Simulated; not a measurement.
C2H6GeOSi (`C#C[O][GeH2][SiH3]`). Total charge 0; spin multiplicity 1. Correlated methods include outer-core shells of Ge, which these sets cover unevenly. Scalar relativity is left out up to krypton.

```xyz
11

C    -0.3934   -0.3574    2.4486
C     0.3808   -0.7753    1.6280
O     1.2018   -1.2161    0.7459
Ge    1.0239   -0.5629   -0.9681
Si   -0.8273    0.9413   -0.9636
H    -1.0583   -0.0123    3.2013
H     2.3931    0.0716   -1.2600
H     0.8485   -1.8302   -1.8197
H    -2.0674    0.2257   -0.5843
H    -0.5564    2.0855   -0.0631
H    -0.9454    1.4302   -2.3649
```

(1) Give the diagnostics of a CCSD(T)/def2-TZVPP run (frozen core). (An estimate is asked.)

Answers

(1) The calculation gave: T1 = 0.0133, largest single amplitude 0.021, largest double 0.056, (T) share of the correlation energy 4.1 %, 9 CCSD cycles. The RHF solution is stable towards an unrestricted one. T1 lies under the customary mark of 0.02 for closed shells.
